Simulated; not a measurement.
Coulomb parameter of the 4d shell of neutral zirconium in the model configuration [Kr] 4d3 5s1, as a second difference U = [E(n + 0.25) + E(n - 0.25) - 2 E(n)] / (0.25)^2 with all orbitals relaxed. "Bare": the charge of the atom changes with n. "Screened": the 5s shell takes up the change at fixed total charge, which measures U(4d,4d) + U(5s,5s) - 2 U(4d,5s). All-electron calculation, scalar-relativistic Kohn-Sham, PBE, spin-unpolarised, spherical densities, finite nucleus; Fermi nuclear charge, rms radius 4.2694 fm. Program: a radial shooting solver on a logarithmic mesh with Libxc functionals. Estimate both.

Answer. U(bare) = 6.227 eV, U(screened by 5s) = 0.536 eV, against the Slater integral F0(4d,4d) = 10.045 eV with frozen orbitals. The step up makes a negative ion, whose loosely bound charge lowers the bare value.

Cost: 5 timed runs behind this needed 0.08 s of wall time each, on one thread (processor not recorded).
